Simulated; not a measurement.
B₂C₃. Total charge 0; singlet. Geometry r2SCAN-D4/def2-SVP, basis def2-TZVP.

```tsv
atom	x (Å)	y (Å)	z (Å)
B1	-1.102	0.187	-2.339
B2	0.884	-0.858	2.281
C3	0.055	0.169	0.015
C4	0.582	-0.012	1.185
C5	-0.418	0.514	-1.142
```

| run | HOMO (eV) | LUMO (eV) |
| --- | --- | --- |
| A | -6.52 | -6.36 |
| B | -7.18 | -5.97 |
| C | -6.69 | -6.34 |
| D | -6.71 | -6.43 |
| E | -6.92 | -6.27 |

Another isomer (singlet) lies 1.81 eV lower at PBE0-D4/def2-TZVP; other spin states weren't run for this one.

Problem. The runs used B97M-V, PBE, PBE0, r2SCAN, r2SCANh. Estimate which is which.

Solution. A PBE (0 % exact exchange); B PBE0 (25 % exact exchange); C B97M-V (0 % exact exchange); D r2SCAN (0 % exact exchange); E r2SCANh (10 % exact exchange). Exact exchange lowers occupied and raises empty levels; among semilocal functionals meta-GGAs tend to open the gap a little, and such runs are hard to tell apart. The gap grows from 0.17 eV (PBE) to 1.21 eV (PBE0).

Timing: 5 timed runs behind this (inputs of 5 atoms) took 2.2 to 5.5 s of wall time each (median 3.3 s), on 2 threads of Arm Neoverse V1. The hosts were shared with other jobs. The program was a development build.
